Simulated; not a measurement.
Reactions of BH8NSi2, SMILES `BN[SiH2][SiH3]`.

Gas-phase electronic energies from the program, PBE0-D4/def2-TZVP geometries. CCSD(T)/CBS adds triple-zeta CCSD(T) − MP2 to the extrapolated MP2 energy (def2 sets, frozen cores). This one scheme is used for every species. DFT in def2-TZVPP. For Br, Mg, Se outer-core shells are correlated without core-valence functions, which leaves a few kJ/mol of doubt a bond. Scalar relativity is left out up to krypton. One conformer a species, not always the lowest.

```json
{"reaction": "`BN[SiH2][SiH3]` + `BNC=C` → `BN(C=C)[SiH2][SiH3]` + `BN`", "PBE0-D4 (kJ/mol)": "5", "CCSD(T)/CBS(def2) (kJ/mol)": "3"}
{"reaction": "`BN[SiH2][SiH3]` + `CC=N` → `BN=CC` + `N[SiH2][SiH3]`", "PBE0-D4 (kJ/mol)": "11", "CCSD(T)/CBS(def2) (kJ/mol)": "22"}
{"reaction": "`BN[SiH2][SiH3]` + `CNC` → `BN(C)C` + `N[SiH2][SiH3]`", "PBE0-D4 (kJ/mol)": "-22", "CCSD(T)/CBS(def2) (kJ/mol)": "-23"}
{"reaction": "`BN[SiH2][SiH3]` + `CC(O)[SeH]` → `B[Se]C(C)O` + `N[SiH2][SiH3]`", "PBE0-D4 (kJ/mol)": "25", "CCSD(T)/CBS(def2) (kJ/mol)": "27"}
{"reaction": "`BN[SiH2][SiH3]` + `[NH2][AlH2]` → `B[NH][AlH2]` + `N[SiH2][SiH3]`", "PBE0-D4 (kJ/mol)": "13", "CCSD(T)/CBS(def2) (kJ/mol)": "14"}
{"reaction": "`BN[SiH2][SiH3]` → `NB[SiH2][SiH3]`", "PBE0-D4 (kJ/mol)": "31", "CCSD(T)/CBS(def2) (kJ/mol)": "43"}
{"reaction": "`BN[SiH2][SiH3]` + `[OH][Mg][OH]` → `[OH][Mg][O][SiH3]` + `BN[SiH3]`", "PBE0-D4 (kJ/mol)": "-107", "CCSD(T)/CBS(def2) (kJ/mol)": "-128"}
{"reaction": "`BN[SiH2][SiH3]` + H₂O → `BN[SiH2]O` + SiH₄", "PBE0-D4 (kJ/mol)": "-95", "CCSD(T)/CBS(def2) (kJ/mol)": "-109"}
{"reaction": "`BN[SiH2][SiH3]` + HBr → `BBr` + `N[SiH2][SiH3]`", "PBE0-D4 (kJ/mol)": "54", "CCSD(T)/CBS(def2) (kJ/mol)": "52"}
{"reaction": "`BN[SiH2][SiH3]` + `CSS` → `CSS[SiH2][SiH3]` + `BN`", "PBE0-D4 (kJ/mol)": "-36", "CCSD(T)/CBS(def2) (kJ/mol)": "-29"}
```

Largest T1 diagnostic: 0.015, for `BN=CC`.

Wall times of runs on species here (2 to 16 atoms): PBE0-D4/def2-TZVPP single point (24 runs), 0.2 to 12 s each on 2 to 4 threads, plus one NVIDIA H100 GPU for one of the runs; PBE0-D4/def2-TZVP vibrational analysis (19 runs), 0.8 s to 5 min each on 2 to 4 threads, plus one NVIDIA H100 GPU for one of the runs. They ran on various AMD EPYC, Arm Neoverse and Intel Xeon processors (where recorded). Some hosts and some GPUs were shared, and the program was a development build.
